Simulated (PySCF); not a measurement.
Highest orbital energy against ionisation energy along the 6p block

Calculated with PySCF 2.14, no spin-orbit coupling. Each cell gives −ε(HOMO) / ΔSCF in eV; NIST values include spin-orbit coupling, (s) semi-empirical, (t) theoretical.

| species | UHF | LDA | PBE | PBE0 | r2SCAN | NIST (lowest levels) |
| --- | --- | --- | --- | --- | --- | --- |
| Tl (ANO-RCC-VTZP, spin-free X2C) | 5.218 / 4.995 | 2.755 / 5.588 | 2.674 / 5.422 | 3.425 / 5.436 | 2.910 / 5.505 | 6.108 |
| Pb (ANO-RCC-VTZP, spin-free X2C) | 6.964 / 6.583 | 4.044 / 7.190 | 3.948 / 7.001 | 4.824 / 7.037 | 4.235 / 7.118 | 7.417 |
| Bi (ANO-RCC-VTZP, spin-free X2C) | 8.700 / 8.223 | 5.315 / 8.781 | 5.213 / 8.587 | 6.224 / 8.660 | 5.579 / 8.776 | 7.286 |
| Po (ANO-RCC-VTZP, spin-free X2C) | 7.990 / 7.296 | 5.205 / 8.653 | 5.019 / 8.342 | 5.971 / 8.322 | 5.227 / 8.289 | 8.418 |
| At (ANO-RCC-VTZP, spin-free X2C) | 9.802 / 9.001 | 6.574 / 10.296 | 6.381 / 9.975 | 7.458 / 9.986 | 6.643 / 9.952 | 9.318 |
| Rn (ANO-RCC-VTZP, spin-free X2C) | 11.641 / 10.790 | 7.931 / 11.972 | 7.739 / 11.647 | 8.960 / 11.707 | 8.112 / 11.721 | 10.748 |

Question: How far is −ε(HOMO) from ΔSCF on average for each method, and why?

Answer: UHF 0.57 eV; LDA -3.44 eV; PBE -3.33 eV; PBE0 -2.38 eV; r2SCAN -3.11 eV. Hartree-Fock orbital energies lack relaxation and so exceed the ΔSCF value; semilocal functionals have convex E(N) from self-interaction, so their HOMO lies far too high; exact exchange moves hybrids part of the way back.
